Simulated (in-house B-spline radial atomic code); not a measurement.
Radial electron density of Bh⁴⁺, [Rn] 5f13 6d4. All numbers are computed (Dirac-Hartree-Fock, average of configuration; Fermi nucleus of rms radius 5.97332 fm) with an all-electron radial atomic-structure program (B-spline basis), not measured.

Columns: r (bohr), 4πr²n(r) (electrons per bohr), bar.

```
0.000187    6.649 #
0.000233    9.119 ##
0.000291    12.37 ###
0.000364     16.6 ###
0.000454    21.97 ####
0.000567    28.82 ######
0.000708    37.42 ########
0.000884    48.07 ##########
  0.0011    60.81 ############
 0.00138    76.52 ################
 0.00172    94.14 ###################
 0.00215    113.9 #######################
 0.00268    134.3 ###########################
 0.00335    154.2 ###############################
 0.00418      171 ###################################
 0.00521      182 #####################################
 0.00651    185.4 ######################################
 0.00813    180.2 #####################################
  0.0101    169.6 ###################################
  0.0127    159.1 ################################
  0.0158    158.2 ################################
  0.0197    171.6 ###################################
  0.0246    195.2 ########################################
  0.0308    213.3 ###########################################
  0.0384    209.6 ###########################################
   0.048      188 ######################################
  0.0599    176.6 ####################################
  0.0748    195.1 ########################################
  0.0933    216.1 ############################################
   0.117    195.6 ########################################
   0.145    154.9 ################################
   0.182    150.1 ###############################
   0.227    166.7 ##################################
   0.283    138.9 ############################
   0.353    84.94 #################
   0.441    64.05 #############
   0.551    64.52 #############
   0.688     52.8 ###########
   0.858    35.19 #######
    1.07    22.67 #####
    1.34    13.82 ###
    1.67    7.281 #
    2.09    3.062 #
     2.6    1.026 
    3.25   0.2337 
    4.06  0.03148 
    5.07 0.002073 
    6.33 5.409e-05
```

On this grid the curve has 5 maxima, near 0.00651, 0.0308, 0.0933, 0.227, 0.551 bohr.

The 6d5/2 radial function P(r) = rR(r), positive near the nucleus, with its small component Q(r) (sign convention: Q ≈ (P' + κP/r)/2c):

```csv
r (bohr),P,Q
0.00521,0.001163,-0.0001523
0.00813,0.003811,-0.0004973
0.0127,0.01183,-0.00154
0.0197,0.03307,-0.004303
0.0308,0.08176,-0.01073
0.048,0.1594,-0.02163
0.0748,0.2033,-0.03134
0.117,0.06189,-0.02403
0.182,-0.23,0.003871
0.283,-0.165,0.01767
0.441,0.3398,-0.001212
0.688,0.2338,-0.01103
1.07,-0.541,0.0001343
1.67,-0.8495,0.006136
2.6,-0.4749,0.003566
4.06,-0.09412,0.0006852
6.33,-0.004085,2.907e-05
```

The run behind this took 1.4 s (wall time) on one thread (processor not recorded).
